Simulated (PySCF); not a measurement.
**Unknown compound**

Molecular formula: C$_{6}$H$_{7}$ClOSi. Simulated spectra:

$^{1}$H NMR (600 MHz, computed): δ 7.32 (d, 1H), 6.95 (d, 1H), 4.65 (s, 2H), 2.35 (s, 3H).

$^{13}$C{$^{1}$H} NMR (computed): δ 200.3 (C), 168.4 (C), 158.5 (CH), 149.3 (CH), 148.2 (C), 26.8 (CH3).

Theory: structure optimised with GFN2-xTB, shieldings: GIAO PBE0/pcSseg-1, in PySCF (single conformer, gas phase, averaged over atoms made equivalent by symmetry, fast rotation or ring inversion, relativity neglected).

Shifts are taken against calculated references (same method and geometry level): TMS for $^{1}$H, $^{13}$C.

What is the structure?

Results:


- Rings plus π bonds: 4 (1 ring in the answer).
- 6 carbon signals for 6 carbons: no two carbons are equivalent.
- Carbon types of the structure: 3 × C, 2 × CH, 1 × CH3, leaving 2 H on heteroatoms.
- δC 200.3: ketone carbonyl carbon; the double bond to the heteroatom, with no lone-pair donor beside it, deshields it most.
- δC 168.4: fully substituted alkene carbon.
- δC 158.5: β carbon of a C=C–C=O unit; conjugation with the carbonyl draws π density from the β position.
- δC 149.3: alkene CH; as expected for a trigonal carbon in a double bond.
- δC 148.2: α carbon of a C=C–C=O unit; an sp2 carbon of a C=C bond.
- δH 7.32: hydrogen on a β carbon of a C=C–C=O unit; a vinylic proton, deshielded by the sp2 carbon and the C=C anisotropy.
- δH 6.95: hydrogen on an alkene CH; a vinylic proton, deshielded by the sp2 carbon and the C=C anisotropy.

The compound is `InChI=1S/C6H7ClOSi/c1-4(8)5-2-3-6(7)9-5/h2-3H,9H2,1H3`.

This is the structure that produced the data.

Carbons that carry Cl, above all several Cl atoms, come out too deshielded, partly because spin–orbit coupling is missing. Shifts are as computed. Against solution values, carbons near 30 ppm lie about +3 ppm off and those near 130 ppm about +5 ppm; carbons on Cl a further +6 ppm. Of 1211 compounds with measured shifts, 218 miss one by over three times the rms of a fit or turn the order of signals round; such compounds aren't used in these exercises. No couplings were computed; multiplicities are counted from neighbouring protons, with m where these are inequivalent, close in shift, in a saturated or five-membered ring or joined by F or P, and br s for small geminal =CH2 splittings.

Timing: the PBE0/pcSseg-1 NMR shielding run behind this (16 atoms in its input) took 53 s (wall time) on one thread of Intel Xeon Platinum 8259CL, with a peak memory of 0.91 GiB. The host was shared, so the time is rough.
